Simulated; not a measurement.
An input meant for Au(CO)(SMe) (C2H3AuOS) (charge 0, singlet).

```yaml
crystal:
  periodic: [true, true, true]
  atoms:
    - {symbol: Au, position_ang: [0.467491, -0.914160, 1.068521]}
    - {symbol: C, position_ang: [0.411831, -1.013839, 2.994198]}
    - {symbol: O, position_ang: [0.355802, -1.035136, 4.144221]}
    - {symbol: S, position_ang: [0.559284, -0.842492, -1.216707]}
    - {symbol: C, position_ang: [-0.317680, 0.716401, -1.657658]}
    - {symbol: H, position_ang: [-1.373689, 0.702359, -1.327983]}
    - {symbol: H, position_ang: [-0.293623, 0.780053, -2.762780]}
    - {symbol: H, position_ang: [0.190583, 1.606814, -1.241821]}
basis:
  gaussian: {orbitals: def2-SVPD, nuclear_model: gaussian}
hamiltonian: {xc: {name: rPW86-PBE}, dispersion: d3bjatm}
scf: {omitted_lower_state_checks: [starts]}
output: {forces: true}
```

```sh
$ dft run in.yaml --threads 2 --pin off --events-out ev --progress --plain --max-ram 4352MiB
```

Shortened log:

```
Error: YAML parse error: error: line 2 column 3: crystal: missing field `lattice` (a structure is typed as `lattice` and `atoms`, a molecule's as `atoms` in Å alone, or read from a run's directory, `checkpoint`)
 --> <input>:2:3
  |
1 | crystal:
2 |   periodic: [true, true, true]
  |   ^ crystal: missing field `lattice` (a structure is typed as `lattice` and `atoms`, a molecule's as `atoms` in Å alone, or read from a run's directory, `checkpoint`)
3 |   atoms:
4 |     - {symbol: Au, position_ang: [0.467491, -0.914160, 1.068521]}
  |
```

In this input the species is marked periodic without a cell. The input was rejected before any iteration.

Run time: the run behind this (8 atoms in its input) lasted 0.05 s of wall time on 2 threads of AMD EPYC 7R43. The host was shared, and the program was a development build.
